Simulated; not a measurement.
Species: neutral flerovium. Configuration: [Rn] 5f14 6d10 7s2 7p2 (a chosen configuration; the ground configuration is not known).

Method: Dirac Kohn-Sham, XLYP, spin-unpolarised, spherical densities, point nucleus; open shells fill j = l - 1/2 first; computed with a radial shooting solver on a logarithmic mesh with Libxc functionals.

Energy parts (eV):
total: -1359639.08
kinetic: 2048531.11
electron-nucleus: -3868135.77
Hartree: 480056.25
exchange-correlation: -20090.68

Orbitals (lengths in bohr, moments of r in powers of bohr; <r^-3> diverges for s and p1/2; r(90%) holds 90 % of the orbital's charge):
| orbital | occ. | eigenvalue (eV) | <r^4> | <r^-3> | <r> | r(90%) |
|---|---|---|---|---|---|---|
| 1s1/2 | 2 | -202999.5 | 5.370e-08 | - | 0.009359 | 0.0180 |
| 2s1/2 | 2 | -41642.91 | 6.357e-06 | - | 0.03848 | 0.0625 |
| 2p1/2 | 2 | -40318.52 | 3.330e-06 | - | 0.02982 | 0.0527 |
| 2p3/2 | 4 | -28207.27 | 0.00001082 | 79420 | 0.04370 | 0.0713 |
| 3s1/2 | 2 | -11191.12 | 0.0002322 | - | 0.1026 | 0.153 |
| 3p1/2 | 2 | -10613.75 | 0.0001888 | - | 0.09505 | 0.146 |
| 3p3/2 | 4 | -7672.982 | 0.0004406 | 21780 | 0.1198 | 0.180 |
| 3d3/2 | 4 | -6886.638 | 0.0002638 | 3951 | 0.1020 | 0.159 |
| 3d5/2 | 6 | -6401.116 | 0.0003248 | 2585 | 0.1086 | 0.167 |
| 4s1/2 | 2 | -3223.088 | 0.004369 | - | 0.2206 | 0.317 |
| 4p1/2 | 2 | -2952.871 | 0.004238 | - | 0.2167 | 0.315 |
| 4p3/2 | 4 | -2110.060 | 0.008750 | 6441 | 0.2616 | 0.377 |
| 4d3/2 | 4 | -1726.134 | 0.008226 | 1147 | 0.2528 | 0.373 |
| 4d5/2 | 6 | -1594.208 | 0.009740 | 722.0 | 0.2644 | 0.389 |
| 4f5/2 | 6 | -1091.033 | 0.007851 | 197.6 | 0.2435 | 0.370 |
| 4f7/2 | 8 | -1051.996 | 0.008491 | 178.2 | 0.2489 | 0.377 |
| 5s1/2 | 2 | -850.3503 | 0.06256 | - | 0.4354 | 0.613 |
| 5p1/2 | 2 | -731.4377 | 0.06864 | - | 0.4430 | 0.628 |
| 5p3/2 | 4 | -487.0052 | 0.1400 | 1861 | 0.5304 | 0.750 |
| 5d3/2 | 4 | -324.4122 | 0.1821 | 301.3 | 0.5586 | 0.804 |
| 5d5/2 | 6 | -290.6274 | 0.2173 | 185.5 | 0.5839 | 0.840 |
| 5f5/2 | 6 | -97.8358 | 0.4363 | 38.52 | 0.6671 | 1.00 |
| 5f7/2 | 8 | -90.4758 | 0.4811 | 34.13 | 0.6829 | 1.02 |
| 6s1/2 | 2 | -160.2467 | 1.041 | - | 0.8807 | 1.24 |
| 6p1/2 | 2 | -117.0621 | 1.381 | - | 0.9386 | 1.33 |
| 6p3/2 | 4 | -63.9708 | 3.385 | 376.7 | 1.168 | 1.66 |
| 6d3/2 | 4 | -16.7753 | 11.26 | 39.79 | 1.499 | 2.24 |
| 6d5/2 | 6 | -12.5247 | 16.20 | 22.49 | 1.622 | 2.44 |
| 7s1/2 | 2 | -13.3548 | 46.95 | - | 2.202 | 3.21 |
| 7p1/2 | 2 | -4.8774 | 160.1 | - | 2.851 | 4.36 |
| 7p3/2 | 0 | -1.4809 | 1117 | 16.24 | 4.504 | 7.09 |

The highest occupied level is 7p1/2 at -4.877 eV. Summed over all electrons, <r^2> = 84.21 bohr^2, which gives a Langevin (diamagnetic) susceptibility term of -66.7 x 10^-6 cm^3/mol.

Cost: the run behind this needed 0.36 s of wall time on one thread (processor not recorded).
